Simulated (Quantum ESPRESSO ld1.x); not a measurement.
Results of a calculation; reference values are marked as such.
The protactinium ion Pa4+, 87 electrons, occupied as [Rn] 5f1. Level of theory: Dirac Kohn-Sham, revPBE, spin-unpolarised, spherical densities, point nucleus; open shells fill j = l - 1/2 first (ld1.x of Quantum ESPRESSO 7.5).

Normalised radial functions P(r) = r R(r) (large component), r in bohr:

| r | 5d3/2 | 6s1/2 | 6p3/2 |
|---|---|---|---|
| 0.00133 | 0.0001 | 0.0775 | 0.0020 |
| 0.002065 | 0.0003 | 0.0987 | 0.0045 |
| 0.003206 | 0.0009 | 0.1189 | 0.0098 |
| 0.004977 | 0.0024 | 0.1301 | 0.0207 |
| 0.007728 | 0.0069 | 0.1174 | 0.0416 |
| 0.012 | 0.0194 | 0.0610 | 0.0774 |
| 0.01863 | 0.0526 | -0.0480 | 0.1268 |
| 0.02893 | 0.1311 | -0.1686 | 0.1648 |
| 0.04492 | 0.2793 | -0.1722 | 0.1254 |
| 0.07031 | 0.4533 | 0.0602 | -0.0538 |
| 0.1092 | 0.4024 | 0.2757 | -0.2261 |
| 0.1695 | -0.1385 | -0.0284 | -0.0421 |
| 0.2632 | -0.6800 | -0.3815 | 0.3134 |
| 0.4087 | -0.1247 | 0.2147 | -0.0011 |
| 0.6345 | 1.0260 | 0.4767 | -0.4823 |
| 0.9853 | 1.0966 | -0.5714 | 0.1291 |
| 1.53 | 0.4001 | -0.9621 | 0.8702 |
| 2.375 | 0.0486 | -0.3654 | 0.6006 |
| 3.688 | 0.0013 | -0.0359 | 0.1248 |
| 5.727 | 0.0000 | -0.0005 | 0.0055 |

5d3/2: eigenvalue -134.47 eV, 2 radial nodes at r = 0.156, 0.428 bohr, <r> = 0.888 bohr, 90 % of the charge inside 1.29 bohr. 6s1/2: eigenvalue -80.935 eV, 5 radial nodes at r = 0.0157, 0.0644, 0.166, 0.365, 0.797 bohr, <r> = 1.48 bohr, 90 % of the charge inside 2.09 bohr. 6p3/2: eigenvalue -54.146 eV, 4 radial nodes at r = 0.0631, 0.177, 0.408, 0.930 bohr, <r> = 1.82 bohr, 90 % of the charge inside 2.59 bohr.

The calculation behind this took 2.4 s of wall time on one thread (processor not recorded).
